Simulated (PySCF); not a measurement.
# A series of related compounds

GIAO PBE0/pcSseg-1 with x2c-TZVPall-2c (s decontracted) on the heavy atoms, X2C, PBE0-D3(BJ)/def2-SVP geometries, gas phase, PySCF. M is the heaviest atom of each compound, L the lightest kind of atom bonded to it; the spin change is spin–orbit less spin-free X2C; one conformer each, equivalent atoms averaged; a dash stands where the basis or a missing run makes a value unusable.

Known, with spin–orbit coupling:
| compound | M | σ(M), ppm | L | σ(L), ppm | spin change at L, ppm | size of Vzz(M), au | ρ(M) less the first compound's, bohr⁻³ |
| --- | --- | --- | --- | --- | --- | --- | --- |
| (Cl)3Hf-NH-SiH3 | Hf | 6463 | N | 69.7 | -30.0 | 1.23 | – |

Task: Fill in the table for: (OH)3Hf-S-SiH3.

Result: 
```tsv
compound	M	σ(M), ppm	L	σ(L), ppm	spin change at L, ppm	size of Vzz(M), au	ρ(M) less the first compound's, bohr⁻³
(OH)3Hf-S-SiH3	Hf	8079	O	129.4	-30.8	1.67	-5.0
```

Cost: 4 timed runs behind this (inputs of 10 to 12 atoms) took 74 s to 5.2 min of wall time each, on one thread of AMD EPYC 7R43 or AMD EPYC 9R45. The hosts were shared with other jobs, which can slow a run.
